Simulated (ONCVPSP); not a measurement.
# Pseudopotential generation for oxygen (O): ONCV, LDA (Perdew-Wang 92), scalar-relativistic.

The input file (ONCVPSP 4.0.1):

```
# ATOM AND REFERENCE CONFIGURATION
# atsym  z   nc   nv     iexc    psfile
  O 8.00    1    2  -001012      upf
#
#   n    l    f
    1    0    2.00
    2    0    2.00
    2    1    2.00
#
# PSEUDOPOTENTIAL AND OPTIMIZATION
# lmax
    2
#
#   l,   rc,      ep,       ncon, nbas, qcut
    0    0.65    0.00    4    9    8.90
    1    0.90    0.00    4    7    9.70
    2    1.00    0.02    4    8   10.40
#
# LOCAL POTENTIAL
# lloc, lpopt,  rc(5),   dvloc0
    4    5    0.50    2.00
#
# VANDERBILT-KLEINMAN-BYLANDER PROJECTORs
# l, nproj, debl
    0    3    3.50
    1    2    2.40
    2    2    2.00
#
# MODEL CORE CHARGE
# icmod, fcfact, rcfact
    0    0.00    0.00
#
# LOG DERIVATIVE ANALYSIS
# epsh1, epsh2, depsh
   -4.00    5.00    0.02
#
# OUTPUT GRID
# rlmax, drl
    6.00    0.01
#
# TEST CONFIGURATIONS
# ncnf
    4
# nvcnf
#   n    l    f
    2
    2    0    2.00
    2    1    4.00
#
    2
    2    0    2.00
    2    1    3.00
#
    2
    2    0    2.00
    2    1    1.00
#
    2
    2    0    2.00
    2    1    3.50
#
```

Command:

```bash
oncvpsp.x < O.dat > O.out
```

The program printed (shortened: citation, most of the input echo, consistency checks and plot data are left out):

```
ONCVPSP  (Optimized Norm-Conservinng Vanderbilt PSeudopotential)
scalar-relativistic version 4.0.1

#   n    l    f        energy (Ha)
    1    0    2.00    -2.0354146E+01
    2    0    2.00    -2.1322995E+00
    2    1    2.00    -1.5933133E+00

Reference configufation results
  iterations    22
  all-electron total energy (Ha)   -7.26779270D+01

Begin loop to  construct optimized pseudo wave functions
and semi-local pseudopoentials for all angular momenta

   Wellstate for l =  0  n =  4
     eigenvalue =   1.3677
     asymptotic potential =   1.8677
     half-point radius =  2.4588

   Wellstate for l =  0  n =  5
     eigenvalue =   4.8677
     asymptotic potential =   5.3677
     half-point radius =  2.2277

Calculating optimized projector #   1

 for l=   0

    Fraction of norm inside rc  0.178571
    Optimizing pswf for qcut=   8.93 a_B^-1,  ecut=  39.89 Ha
    Residual kinetic energy error=  1.50D-03 Ha

    Energy error per electron        Cutoff
         Ha          eV             Ha
         0.01000     0.27211       29.60
         0.00100     0.02721       42.74
         0.00010     0.00272      144.14
         0.00001     0.00027      455.49

Calculating optimized projector #   2

 for l=   0

    Fraction of norm inside rc  0.023080
    Optimizing pswf for qcut=   8.93 a_B^-1,  ecut=  39.89 Ha
    Residual kinetic energy error=  1.85D-03 Ha

    Energy error per electron        Cutoff
         Ha          eV             Ha
         0.01000     0.27211       21.19
         0.00100     0.02721       83.12
         0.00010     0.00272      638.80
         0.00001     0.00027      750.17

Calculating optimized projector #   3

 for l=   0

    Fraction of norm inside rc  0.020378
    Optimizing pswf for qcut=   8.93 a_B^-1,  ecut=  39.89 Ha
    Residual kinetic energy error=  3.34D-03 Ha

    Energy error per electron        Cutoff
         Ha          eV             Ha
         0.01000     0.27211       26.19
         0.00100     0.02721      183.34
         0.00010     0.00272      870.62
         0.00001     0.00027      985.99

   Wellstate for l =  1  n =  4
     eigenvalue =   0.8067
     asymptotic potential =   1.3067
     half-point radius =  3.3120

Calculating optimized projector #   1

 for l=   1

    Fraction of norm inside rc  0.489083
    Optimizing pswf for qcut=   9.72 a_B^-1,  ecut=  47.26 Ha
    Residual kinetic energy error=  3.56D-03 Ha

    Energy error per electron        Cutoff
         Ha          eV             Ha
         0.01000     0.27211       40.70
         0.00100     0.02721       89.28
         0.00010     0.00272      174.34
         0.00001     0.00027      208.82

Calculating optimized projector #   2

 for l=   1

    Fraction of norm inside rc  0.047298
    Optimizing pswf for qcut=   9.72 a_B^-1,  ecut=  47.26 Ha
    Residual kinetic energy error=  1.10D-03 Ha

    Energy error per electron        Cutoff
         Ha          eV             Ha
         0.01000     0.27211       33.06
         0.00100     0.02721       47.84
         0.00010     0.00272       86.77
         0.00001     0.00027      162.49

   Wellstate for l =  2  n =  3
     eigenvalue =   0.0200
     asymptotic potential =   0.5200
     half-point radius =  2.3914

   Wellstate for l =  2  n =  4
     eigenvalue =   2.0200
     asymptotic potential =   2.5200
     half-point radius =  2.2936

Calculating optimized projector #   1

 for l=   2

    Fraction of norm inside rc  0.027225
    Optimizing pswf for qcut=  10.40 a_B^-1,  ecut=  54.09 Ha
    Residual kinetic energy error=  3.16D-06 Ha

    Energy error per electron        Cutoff
         Ha          eV             Ha
         0.01000     0.27211        9.88
         0.00100     0.02721       21.95
         0.00010     0.00272       35.83
         0.00001     0.00027       47.93

Calculating optimized projector #   2

 for l=   2

    Fraction of norm inside rc  0.060797
    Optimizing pswf for qcut=  10.40 a_B^-1,  ecut=  54.09 Ha
    Residual kinetic energy error=  1.67D-05 Ha

    Energy error per electron        Cutoff
         Ha          eV             Ha
         0.01000     0.27211       17.58
         0.00100     0.02721       31.81
         0.00010     0.00272       45.18
         0.00001     0.00027       56.90

Construct Vanderbilt / Kleinmman-Bylander projectors

B matrix Hermiticity error, ll=   0
   1   2   -1.4634E-04
   1   3    3.1735E-04
   2   3    6.5171E-05

  Orthonormal projector coefficients -4.6095E+02  6.0889E+01  9.6134E+00

B matrix Hermiticity error, ll=   1
   1   2   -1.1202E-04

  Orthonormal projector coefficients -1.0703E+01 -3.1067E+00

B matrix Hermiticity error, ll=   2
   1   2    1.9556E-05

  Orthonormal projector coefficients -6.0395E+00 -2.8119E+00

Pseudoatom total energy  -13.907807

Diagnostic tests using Vanderbilt-Kleinman-Bylander pseudopotentials
  1 or more projectors used as specified by nproj input data

   l    rcore       rmatch      e in        delta e   norm test  slope test

   0   0.6518857   0.6716784  -2.1322995  -0.0000039   1.0000607   1.0000323
   0   0.6518857   0.6716784   1.3677005   0.0001409   1.0003590   1.0003590
   0   0.6518857   0.6716784   4.8677005   0.0002088   1.0004730   1.0004730

   1   0.9004558   0.9277956  -1.5933133  -0.0000166   1.0000574   1.0000924
   1   0.9004558   0.9277956   0.8066867  -0.0000091   1.0002046   1.0002046

   2   1.0028271   1.0332751   0.0200000   0.0000247   1.0000944   1.0000944
   2   1.0028271   1.0332751   2.0200000   0.0000449   1.0001567   1.0001567

 Testing for bound ghosts
   n   l    E NL Schr. Eq   E Basis Diag.   E Cutoff

       0                      -18.231308   1046.72  WARNING - GHOST(-)
   1   0       -2.132303       -1.938544   1046.72

   2   1       -1.593330       -1.567837    272.86

   3   2       -0.284662        0.271664    339.37

 Testing for highly-localized positive-energy ghosts
       l    <radius>/rc     E Basis Diag.   E Cutoff

       0        0.881054      224.770273   1046.72  WARNING - GHOST(+)

       0        0.396934      357.523767   1046.72  WARNING - GHOST(+)

       0        0.622212      528.309554   1046.72  WARNING - GHOST(+)

Test configuration 0

   n   l     f        eae           eps        diff
   1   0  2.0000  -20.35414580
   2   0  2.0000   -2.13229951   -2.13230344   -3.93D-06
   2   1  2.0000   -1.59331328   -1.59332993   -1.66D-05

    Total energies and differences
      AE_ref= -7.26779270D+01  AE_tst= -7.26779270D+01  dif=  0.00D+00
      PS_ref= -1.39078072D+01  PS_tst= -1.39078072D+01  dif=  3.55D-15
      PSP excitation error= -3.55D-15

Test configuration 1

   n   l     f        eae           eps        diff
   1   0  2.0000  -18.77404474
   2   0  2.0000   -0.87292515   -0.87230845    6.17D-04
   2   1  4.0000   -0.33800406   -0.33859072   -5.87D-04

    Total energies and differences
      AE_ref= -7.26779270D+01  AE_tst= -7.45263262D+01  dif= -1.85D+00
      PS_ref= -1.39078072D+01  PS_tst= -1.57580093D+01  dif= -1.85D+00
      PSP excitation error=  1.80D-03

Test configuration 2

   n   l     f        eae           eps        diff
   1   0  2.0000  -19.46682094
   2   0  2.0000   -1.44792827   -1.44807496   -1.47D-04
   2   1  3.0000   -0.90366975   -0.90480201   -1.13D-03

    Total energies and differences
      AE_ref= -7.26779270D+01  AE_tst= -7.39168521D+01  dif= -1.24D+00
      PS_ref= -1.39078072D+01  PS_tst= -1.51475887D+01  dif= -1.24D+00
      PSP excitation error=  8.56D-04

Test configuration 3

   n   l     f        eae           eps        diff
   1   0  2.0000  -21.42043782
   2   0  2.0000   -2.90719435   -2.90406553    3.13D-03
   2   1  1.0000   -2.39037665   -2.38433101    6.05D-03

    Total energies and differences
      AE_ref= -7.26779270D+01  AE_tst= -7.06945413D+01  dif=  1.98D+00
      PS_ref= -1.39078072D+01  PS_tst= -1.19267484D+01  dif=  1.98D+00
      PSP excitation error=  2.33D-03

Test configuration 4

   n   l     f        eae           eps        diff
   1   0  2.0000  -19.09462715
   2   0  2.0000   -1.14502938   -1.14482969    2.00D-04
   2   1  3.5000   -0.60385657   -0.60480175   -9.45D-04

    Total energies and differences
      AE_ref= -7.26779270D+01  AE_tst= -7.42923811D+01  dif= -1.61D+00
      PS_ref= -1.39078072D+01  PS_tst= -1.55236647D+01  dif= -1.62D+00
      PSP excitation error=  1.40D-03
```

Note: ghosts flagged at negative energy: s at -496.1 eV; GHOST(+) flags only above 600 eV. A true bound ghost makes a file unfit for plane-wave use.

The run took about 4.1 s on one core of a shared server CPU.
